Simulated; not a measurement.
Two isomers of CH8O2Si2: A = `O[SiH2]C[SiH2]O`, B = `C[SiH](O)[SiH2]O`.

Calculated with an electronic-structure code (gas phase, PBE0-D4/def2-TZVP geometries, no zero-point term in ΔE). CCSD(T)/CBS adds triple-zeta CCSD(T) − MP2 to the extrapolated MP2 energy (def2 sets, frozen cores). DFT in def2-TZVPP. B3LYP here is the variant with VWN-RPA as its local correlation; programs differ in this. One conformer a species, not always the lowest.

(1) Which isomer does CCSD(T)/CBS put lower? Give the gap. (Estimate.)

(2) Give E(B) − E(A) in kcal/mol with B3LYP-D4, CCSD(T)/def2-TZVPP, ωB97M-V, PBE-D4, r2SCAN-D4, MP2/def2-TZVPP, B2PLYP. (Estimate.)

Largest T1 diagnostic: 0.012.

Answers

(1) Computed: A, by 8.9 kcal/mol.

(2) The program gave: B3LYP-D4 7.6, CCSD(T)/def2-TZVPP 9.1, ωB97M-V 9.7, PBE-D4 5.2, r2SCAN-D4 7.7, MP2/def2-TZVPP 10.7, B2PLYP 8.3. None reverses the order clearly.

The D4 term adds +0.8 kcal/mol with B3LYP and +0.4 kcal/mol with PBE0; it sums over pairs of atoms, weighted by their polarisabilities, and B3LYP, whose exchange is more repulsive, gets the larger term. From PBE to PBE0 (25 % exact exchange), in def2-TZVPP and without D4, E(B) − E(A) moves by +1.4 kcal/mol.

Wall-clock times of runs on species here: CCSD(T)/def2-TZVPP single point (2 runs), 11 s to 4.4 min each. They ran on 2 to 4 threads of AMD EPYC 7R13 or Arm Neoverse V2, plus one NVIDIA H100 GPU for one of the runs. Shared hosts and GPUs; development build.
